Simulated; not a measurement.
U47+, configuration [Kr] 4d9. All-electron calculation, scalar-relativistic Kohn-Sham, SCAN, spin-polarised, spherical densities, finite nucleus; open shells are filled with parallel spins first (spin-orbit coupling, left out, can overturn this in heavy ions); meta-GGA in the generalised Kohn-Sham scheme; Fermi nuclear charge, rms radius 5.8571 fm. Program: a radial shooting solver on a logarithmic mesh with Libxc functionals.

Unscreened Slater integrals over Kohn-Sham orbitals (cm^-1). They are taken over the spin-up orbitals.

| integral | value |
|---|---|
| F0(4d,4d) | 621520 |
| F2(4d,4d) | 316510 |
| F4(4d,4d) | 215730 |
| F0(4d,4p) | 620540 |
| F2(4d,4p) | 317500 |
| G1(4d,4p) | 394620 |
| G3(4d,4p) | 253030 |
| F0(4d,4s) | 636070 |
| G2(4d,4s) | 317370 |
| F0(4p,4p) | 621380 |
| F2(4p,4p) | 323130 |
| F0(4p,4s) | 636510 |
| G1(4p,4s) | 426580 |
| F0(4s,4s) | 653560 |

Derived for the open shells (J is the average intra-shell exchange parameter used in DFT+U). 4d: Racah B = F2/49 - 5 F4/441 = 4013 cm^-1, C = 35 F4/441 = 17120 cm^-1, C/B = 4.27, F4/F2 = 0.682, J = (F2 + F4)/14 = 38020 cm^-1.

Timing: the calculation behind this took 0.22 s on one thread (processor not recorded).
